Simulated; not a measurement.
Consider the redistribution: `I[SiH]1CS1` + `[CH3][GeH2][C]#N` → `N#C[SiH]1CS1` + `[CH3][GeH2][I]`.

Computed with an electronic-structure code on PBE0-D4/def2-TZVP structures; ΔE is electronic, products minus reactants. CCSD(T)/CBS is the MP2 limit (def2-TZVPP, def2-QZVPP) plus CCSD(T) − MP2 in def2-TZVPP, frozen cores. DFT in def2-TZVPP. Elements past krypton have def2 core potentials. For Ge, I outer-core shells are correlated without core-valence functions, which leaves a few kJ/mol of doubt a bond. Scalar relativity is left out up to krypton.

`I[SiH]1CS1`:

Z-matrix (Å, degrees):
```
Si
C 1 1.833
S 1 2.073 2 56.9
I 1 2.418 2 119.6 3 109.3
H 1 1.475 2 121.2 3 -107.2
H 2 1.086 1 119.2 3 -104.8
H 2 1.086 1 120.7 3 104.8
```

`[CH3][GeH2][C]#N`:

```xyz
9

C     0.787   -0.901    0.540
Ge   -0.783    0.116    0.023
C    -0.191    1.571   -1.102
N     0.189    2.428   -1.770
H     1.288   -1.290   -0.346
H     0.493   -1.736    1.177
H     1.481   -0.263    1.088
H    -1.493    0.770    1.214
H    -1.771   -0.694   -0.824
```

`N#C[SiH]1CS1`:

Cartesian coordinates in Å:
```
N -1.006 -2.719 0.795
C -0.507 -1.682 0.727
Si 0.311 -0.043 0.621
C 0.121 0.877 -0.950
S -0.900 1.623 0.425
H 1.542 -0.038 1.427
H -0.480 0.455 -1.750
H 0.919 1.528 -1.295
```

`[CH3][GeH2][I]`:

Cartesian coordinates in Å:
```
C -0.666 0.604 -0.611
Ge 0.361 -0.655 0.454
I 2.466 0.500 1.237
H -0.081 0.927 -1.471
H -0.924 1.475 -0.009
H -1.584 0.126 -0.961
H 0.814 -1.878 -0.359
H -0.386 -1.100 1.720
```

| level | ΔE (kJ/mol) | difference from CCSD(T)/CBS |
| --- | --- | --- |
| PBE-D4 | -6.8 | -3.3 |
| revPBE-D4 | -6.4 | -2.9 |
| BLYP-D4 | -11.0 | -7.5 |
| r2SCAN-D4 | -8.4 | -4.9 |
| BHLYP-D4 | -9.8 | -6.3 |
| ωB97M-V | -6.6 | -3.1 |
| revPBE | -7.7 | -4.2 |
| BHLYP | -11.3 | -7.8 |
| RPA@PBE/def2-TZVPP | -2.3 | 1.2 |
| CCSD(T)/def2-SVP | -10.7 | -7.2 |
| CCSD(T)/CBS | -3.5 | 0 |

Largest T1 diagnostic among the species: 0.014.

At CCSD(T), def2-SVP lies −7.2 kJ/mol from the extrapolated value and def2-TZVPP +0.5 kJ/mol. In def2-TZVPP, CCSD(T) changes the Hartree–Fock value by +8.7 kJ/mol (the triples alone add +1.0 kJ/mol) and MP2 changes it by +9.9 kJ/mol.

CCSD(T)/CBS has its own doubt, a few kJ/mol and more with outer-core shells, so smaller differences from it don't rank the levels.

Wall-clock times of runs on species here (7 to 9 atoms): BLYP-D4/def2-TZVPP single point (4 runs), 0.8 to 4.8 s each; PBE-D4/def2-TZVPP single point (4 runs), 1 to 6.5 s each; r2SCAN-D4/def2-TZVPP single point (4 runs), 1.6 to 14 s each; B97M-V/def2-TZVPP single point (4 runs), 3 to 25 s each; MP2/def2-QZVPP single point (4 runs), 7.5 to 48 s each; PBE0-D4/def2-TZVP vibrational analysis (4 runs), 53 s to 4.6 min each. They ran on 2 to 4 threads of various Arm Neoverse and Intel Xeon processors (where recorded). Some hosts were shared with other jobs. The program was a development build.
